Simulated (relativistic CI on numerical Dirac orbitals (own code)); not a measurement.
Radial Dirac CI calculation of Se²⁴⁺.

Command:

```sh
python run_levels.py task.json out
```

Input:

```
atom Se  Z=34  charge=24  electrons=10
nucleus A=80  rms_radius_fm=5.3820
hamiltonian dirac-coulomb  breit=on  qed=off  c_scale=1
orbitals kli  potential=per-configuration
slater_scale 1
correlation none
mixing on
grid step=0.0125 r_max=4.6
scf mixing=0.4 start=green max_iterations=150 tolerance=2e-08 node_fill=0.05
configurations
  [He] 2s2 2p6
end
```

Output:

```
SCF 1: [He] 2s2 2p6
 iter      energy (Ha)   residual   last orbital (Ha)
    1     -2042.917326   3.06e+00   -126.23316
    2     -2052.009168   1.78e+00   -111.75430
    3     -2056.594467   6.59e-02    -93.21211
    4     -2056.606728   2.96e-02    -93.66649
    5     -2056.608272   2.01e-04    -93.38123
    6     -2056.608271   6.51e-05    -93.38088
    7     -2056.608271   1.55e-06    -93.38069
    8     -2056.608271   6.84e-08    -93.38068
    9     -2056.608271   4.68e-09    -93.38068
orbital energies (Ha): 1s -502.8796  2s -100.5926  2p1/2 -94.9780  2p3/2 -93.3807
configuration averages (Ha): Dirac-Coulomb, Breit, QED
  2p6                          -2056.608271    1.046330    0.000000
levels: no., configuration, term, J, E (cm-1), weight
   1 2p6                    1S   0                0.0  1.00
lowest total energy -2055.561941 Ha
end: converged
```

Against the reference input this run has: QED terms off, nuclear radius 5.382 fm. The reference run ends at -2054.798543 Ha with Breit and QED terms. With a changed speed of light or nuclear radius the levels are not those of the real ion, and the QED model is not rescaled.

Run time about 0.016 s of CPU on one thread of AMD EPYC 7R43 64-Core (shared host).
